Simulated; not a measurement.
The numbers below are computed, except where a source is named.
Problem. Rn30+, configuration [Kr] 4d10 4f10. Level of theory: scalar-relativistic Kohn-Sham, SCAN, spin-polarised, spherical densities, finite nucleus; open shells are filled with parallel spins first (spin-orbit coupling, left out, can overturn this in heavy ions); meta-GGA in the generalised Kohn-Sham scheme; Fermi nuclear charge, rms radius 5.6915 fm (a radial shooting solver on a logarithmic mesh with Libxc functionals). Some entries of the table are withheld. Estimate them.

orbital,occ.,eigenvalue (hartree),r(max) (bohr)
1s down,1,-3661.532,0.009125
1s up,1,-3661.531,0.009125
2s up,1,-696.8218,0.05337
2s down,1,-696.8091,0.05337
2p up,3,-596.2962,0.04489
2p down,3,-596.2857,0.04489
3s up,1,-197.6032,0.1505
3s down,1,-197.4242,0.1504
3p up,3,-169.0092,0.1516
3p down,3,-168.8110,0.1515
3d up,5,-141.5953,0.1238
3d down,5,-141.4277,0.1237
4s up,1,-72.13039,0.3339
4s down,1,-71.80048,0.3341
4p up,3,-62.44257,(1)
4p down,3,-62.12933,(2)
4d up,5,-51.86841,0.3533
4d down,5,-51.55120,0.3536
4f up,7,-40.65277,0.3050
4f down,3,-40.29158,0.3055

Solution. 
(1) 4p up r(max) (bohr): 0.3520
(2) 4p down r(max) (bohr): 0.3522

Time and hardware: the calculation behind this needed 0.2 s of wall time on one thread (processor not recorded).
